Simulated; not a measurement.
Spin states of VH, started linear. Each multiplicity (1, 3, 7) was relaxed separately, from its own r2SCANh/def2-TZVP geometry; that of the singlet:

```xyz
2

V     -0.0431     0.0115    -0.8336
H      0.0431    -0.0115     0.8336
```

Charge 0. Energies are electronic, without zero-point terms. Multiplicity 5, that of the known ground state of VH, is not shown, so this orders the listed excited states alone, with ΔE measured from the triplet. The multiplicity alone is fixed; the spatial state is the one that the search reached.

Results with frozen-core CCSD(T)/def2-TZVP (restricted for the singlet, unrestricted otherwise):

```
state    ΔE (kcal/mol)  <S²> of the reference  point group                                        bonding                                                        Hessian
-------  -------------  ---------------------  -----------  ---------------------------------------------  -------------------------------------------------------------
singlet           36.7                   0.00          C∞v                                     same bonds                                                        minimum
triplet            0.0                   3.01          C∞v                                     same bonds                                                        minimum
septet            45.7                  12.00          C∞v  separated V + H (closest contact V···H 5.9 Å)  shallow minimum of a very loose contact (lowest mode 20 cm⁻¹)
```

- singlet: Bond lengths (Å): V1–H2 1.661.
- triplet: Bond lengths (Å): V1–H2 1.690.
- septet: Shortest distance (Å): V1···H2 5.90.

Frozen core orbitals: 5, fewer than the noble-gas cores hold.
singlet: The log notes that the restricted HF determinant, a minimum among restricted ones, is lowered by spin polarisation, as is common in HF with low-lying triplets, stretched bonds or diradicals.
singlet: A triplet lies lower and the symmetry allows degenerate orbitals, so this restricted singlet may rest on one determinant of a state that needs two.
triplet: <S²> of the reference determinant is 3.01 against 2.00 for a pure state, so the energy is that of a mixture of spin states.
triplet: The T1 diagnostic is 0.053, a warning sign for a single-reference method.
septet: Which piece holds the spin is not read from the run.
septet: Distances between the pieces and their soft modes are only loosely converged.
